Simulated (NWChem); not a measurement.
```tsv
	SMILES	formula	geometry optimised at
A	[NH2][Hf]([F])=[S]	HfNH2SF	PBE0/def2-SVP
B	C=[CH][InH][CH3]	C3H7In	PBE0/def2-SVP
C	[SH][Be][I]	BeHSI	PBE0/def2-SVP
D	[TeH]N	NH3Te	PBE0/def2-SVP
```

Problem. Rank by dipole moment, lowest first, as NWChem gives it at MN15/def2-SVP; def2 core potentials past Kr. Flexible species stand in one conformer each, which need not be the lowest.

Solution. B (0.62 D), C (0.95 D), D (1.42 D), A (5.86 D)
